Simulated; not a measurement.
# Match the barriers

Saddle point of C₂H₉ClSi, closed shell (C₂H₈Si (C[SiH2]C) + HCl → CH₅ClSi ([CH3][SiH2][Cl]) + CH₄; bonds formed: Si1–Cl7, C2–H6; bonds broken: Si1–C2, H6–Cl7), PBE0-D4/def2-TZVP structure:

```
13
angstrom
Si -0.0342 -0.7797 0.0500
C 0.4158 0.8420 1.3868
H -0.9521 -1.7580 0.6568
H 1.3349 -1.2615 0.4263
C 0.0512 -0.4364 -1.7694
H -0.6777 0.7381 0.8021
Cl -2.2513 0.6396 -0.0030
H 0.6432 0.1866 2.2251
H 1.3086 1.1386 0.8397
H -0.0499 1.7514 1.7862
H 0.2764 0.6194 -1.9385
H -0.9087 -0.6414 -2.2412
H 0.8440 -1.0387 -2.2209
```

Program: an electronic-structure code. Basis: def2-TZVPP, with def2-QZVPP for the basis limit. Cores are frozen in the correlated methods. Extrapolation: Hartree–Fock as exp(−7.88 √X), correlation as X^−2.97. Four methods, as single points on the PBE0-D4 structures, gave these electronic barriers from the start structure: 150.0, 158.4, 179.6, 223.2 kJ/mol.

Q: The methods were, in alphabetical order, BLYP-D4, CCSD(T), HF, r2SCAN-D4. Which gave which? (A judgement: the text doesn't fix the answer.)

A: Computed: r2SCAN-D4 150.0; BLYP-D4 158.4; CCSD(T) 179.6; HF 223.2 kJ/mol. For comparison, CCSD(T) at an estimated basis limit (MP2 extrapolated from triple and quadruple zeta, plus CCSD(T) − MP2 in triple zeta) gives 169.6 kJ/mol.

T1 diagnostic: at most 0.011.

Labels in which every atom is bracketed show which atoms are joined, not bond orders.

For scale, one of the runs: CCSD(T)/def2-TZVPP, 272 basis functions, launched by `dft run in.yaml --threads 8 --pin off --events-out ev --progress --plain --max-ram 19148MiB`. Time: 86 s of wall clock on 8 CPU threads of an Arm Neoverse V2; the host was shared. Peak host memory: 6.9 GiB.
